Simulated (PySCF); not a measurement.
**Mt(70+) (meitnerium, charge +70) across methods**

[Kr] 4d3, high-spin 4F determinant. All numbers are calculated (PySCF 2.14, no relativity, point nucleus, in an even-tempered Gaussian basis (17 s from 12 bohr⁻², ratio 2.5; 11 p from 16 bohr⁻², ratio 2.5; 8 d from 16 bohr⁻², ratio 2.5; 4 f from 68 bohr⁻², ratio 2.7; 3 g from 100 bohr⁻², ratio 2.7)).

| method | E (hartree) | mean ε 4p α (eV) | mean ε 4p β (eV) | mean ε 4d α (eV) | Σ⟨r²⟩ (bohr²) | ⟨S²⟩ |
| --- | --- | --- | --- | --- | --- | --- |
| r2SCAN | -34048.77 | -5353.7 | -5337.4 | -5085.9 | 1.200 | 3.750 |
| LDA | -34034.92 | -5346.1 | -5334.0 | -5082.2 | 1.199 | 3.750 |
| PBE | -34048.06 | -5347.2 | -5334.1 | -5083.2 | 1.199 | 3.750 |
| UHF | -34047.00499 | -5407.1 | -5375.2 | -5129.1 | 1.199 | 3.750 |
| BHandHLYP | -34049.49 | -5377.7 | -5355.4 | -5106.9 | 1.199 | 3.750 |
| PBE0 | -34048.38 | -5362.6 | -5345.0 | -5095.2 | 1.199 | 3.750 |
| TPSS | -34048.11 | -5349.1 | -5335.1 | -5083.6 | 1.199 | 3.750 |

A non-relativistic calculation at this Z misses sizeable relativistic shifts. Spin-orbit coupling is strong in this species (close to jj coupling), so the high-spin LS determinant is a model state, not a physical level.
